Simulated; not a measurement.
Reactions of C2H3ClF2, SMILES `FCC(F)Cl`.

Isolated molecules relaxed with PBE0-D4/def2-TZVP; ΔE leaves out vibrations. CCSD(T)/CBS is the MP2 limit (def2-TZVPP, def2-QZVPP) plus CCSD(T) − MP2 in def2-TZVPP, frozen cores. This one scheme is used for every species, atoms too. No spin–orbit coupling; open shells (•) take unrestricted orbitals. Spin–orbit coupling would lower the free atoms: a little for C, Cl, F. def2 core potentials past Kr. For Br, Te outer-core shells are correlated without core-valence functions, so the limit isn't a true one: a few kJ/mol of doubt a bond, and 10 to 20 or more in all where bonds break to atoms. Scalar relativity is left out up to krypton. Each species was taken in one conformer, which may not be the lowest.

| reaction | MP2/CBS(def2) (eV) | CCSD(T)/CBS(def2) (eV) |
| --- | --- | --- |
| `FCC(F)Cl` + H–F → `FCC(F)F` + HCl | 0.09 | -0.01 |
| `FCC(F)Cl` + SiH₄ → `FCC([SiH3])Cl` + H–F | -0.83 | -0.71 |
| `FCC(F)Cl` → 2 C• + Cl• + 2 F• + 3 H• | 31.58 | 30.63 |
| `FCC(F)Cl` + H₂ → `FCCCl` + H–F | -1.10 | -1.05 |
| `FCC(F)Cl` + `BCS` → `BCSCF` + `FCCl` | 0.06 | 0.09 |
| `FCC(F)Cl` + `BO` → `BOC(F)Cl` + `CF` | 0.40 | 0.37 |
| `FCC(F)Cl` + H₂Te → `FC(Cl)[TeH]` + `CF` | 0.27 | 0.34 |
| `FCC(F)Cl` + `NCS` → `NCSCF` + `FCCl` | 0.13 | 0.16 |
| `FCC(F)Cl` + H₂O → `OC(F)CF` + HCl | -0.06 | -0.13 |
| `FCC(F)Cl` + HBr → `FC(Cl)CBr` + H–F | -0.50 | -0.36 |

Largest T1 diagnostic: 0.014, for `BO`.

Wall times of runs on species here (2 to 11 atoms): PBE0-D4/def2-TZVPP single point (22 runs), 0.05 to 4 s each; MP2/def2-QZVPP single point (11 runs), 11 to 28 s each. They ran on 2 to 4 threads of various AMD EPYC, Arm Neoverse and Intel Xeon processors (where recorded). Some hosts were shared with other jobs. The program was a development build.
